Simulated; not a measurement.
The numbers below are computed, except where a source is named.
Bi V, configuration [Xe] 4f14 5d10 6s0.75 7s0.25 (fractional occupations, a model configuration).

Level of theory: Dirac Kohn-Sham, OLYP, spin-unpolarised, spherical densities, finite nucleus; Fermi nuclear charge, rms radius 5.5211 fm (a radial shooting solver on a logarithmic mesh with Libxc functionals).

Energy parts (eV):
| part | energy |
|---|---|
| total | -587184.93 |
| kinetic | 685796.00 |
| electron-nucleus | -1484541.64 |
| Hartree | 222580.15 |
| exchange-correlation | -11019.43 |

Orbitals (lengths in bohr, moments of r in powers of bohr; <r^-3> diverges for s and p1/2):
1s1/2: occ. 2; eigenvalue (eV) -90487.01; <r> 0.01580; <1/r> 103.2; <r^2> 0.0003465
2s1/2: occ. 2; eigenvalue (eV) -16288.06; <r> 0.06579; <1/r> 25.57; <r^2> 0.005190
2p1/2: occ. 2; eigenvalue (eV) -15659.51; <r> 0.05389; <1/r> 25.54; <r^2> 0.003643
2p3/2: occ. 4; eigenvalue (eV) -13340.65; <r^-3> 24410; <r> 0.06292; <1/r> 20.24; <r^2> 0.004822
3s1/2: occ. 2; eigenvalue (eV) -3965.307; <r> 0.1710; <1/r> 9.375; <r^2> 0.03361
3p1/2: occ. 2; eigenvalue (eV) -3679.550; <r> 0.1615; <1/r> 9.291; <r^2> 0.03048
3p3/2: occ. 4; eigenvalue (eV) -3160.174; <r^-3> 5795; <r> 0.1780; <1/r> 7.904; <r^2> 0.03679
3d3/2: occ. 4; eigenvalue (eV) -2689.546; <r^-3> 1020; <r> 0.1544; <1/r> 7.807; <r^2> 0.02799
3d5/2: occ. 6; eigenvalue (eV) -2579.273; <r^-3> 827.9; <r> 0.1594; <1/r> 7.500; <r^2> 0.02970
4s1/2: occ. 2; eigenvalue (eV) -943.3059; <r> 0.3769; <1/r> 3.989; <r^2> 0.1605
4p1/2: occ. 2; eigenvalue (eV) -818.7201; <r> 0.3776; <1/r> 3.881; <r^2> 0.1624
4p3/2: occ. 4; eigenvalue (eV) -690.5359; <r^-3> 1437; <r> 0.4122; <1/r> 3.401; <r^2> 0.1932
4d3/2: occ. 4; eigenvalue (eV) -487.2562; <r^-3> 230.5; <r> 0.4157; <1/r> 3.207; <r^2> 0.1996
4d5/2: occ. 6; eigenvalue (eV) -463.2877; <r^-3> 182.7; <r> 0.4267; <1/r> 3.100; <r^2> 0.2101
4f5/2: occ. 6; eigenvalue (eV) -199.1215; <r^-3> 40.84; <r> 0.4371; <1/r> 2.771; <r^2> 0.2281
4f7/2: occ. 8; eigenvalue (eV) -193.5991; <r^-3> 38.65; <r> 0.4432; <1/r> 2.730; <r^2> 0.2345
5s1/2: occ. 2; eigenvalue (eV) -200.1334; <r> 0.8309; <1/r> 1.671; <r^2> 0.7732
5p1/2: occ. 2; eigenvalue (eV) -156.8109; <r> 0.8833; <1/r> 1.551; <r^2> 0.8785
5p3/2: occ. 4; eigenvalue (eV) -131.9972; <r^-3> 274.6; <r> 0.9708; <1/r> 1.376; <r^2> 1.061
5d3/2: occ. 4; eigenvalue (eV) -70.9299; <r^-3> 31.06; <r> 1.176; <1/r> 1.114; <r^2> 1.585
5d5/2: occ. 6; eigenvalue (eV) -67.7712; <r^-3> 24.15; <r> 1.213; <1/r> 1.076; <r^2> 1.685
6s1/2: occ. 0.75; eigenvalue (eV) -51.6091; <r> 1.951; <1/r> 0.6667; <r^2> 4.246
6p1/2: occ. 0; eigenvalue (eV) -40.8437; <r> 2.219; <1/r> 0.5794; <r^2> 5.500
6p3/2: occ. 0; eigenvalue (eV) -37.2140; <r^-3> 40.46; <r> 2.421; <1/r> 0.5245; <r^2> 6.528
6d3/2: occ. 0; eigenvalue (eV) -24.3013; <r^-3> 4.002; <r> 3.194; <1/r> 0.3951; <r^2> 11.37
6d5/2: occ. 0; eigenvalue (eV) -23.8868; <r^-3> 3.247; <r> 3.253; <1/r> 0.3885; <r^2> 11.80
7s1/2: occ. 0.25; eigenvalue (eV) -23.4792; <r> 3.872; <1/r> 0.3392; <r^2> 16.70

The highest occupied level is 7s1/2 at -23.479 eV. The configuration is held as typed, so some empty levels lie below it. Summed over all electrons, <r^2> = 38.68 bohr^2, which gives a Langevin (diamagnetic) susceptibility term of -30.6 x 10^-6 cm^3/mol. The density falls to 0.001 e/bohr^3 at r = 3.43 bohr.

The run behind this took 0.24 s on one thread (processor not recorded).
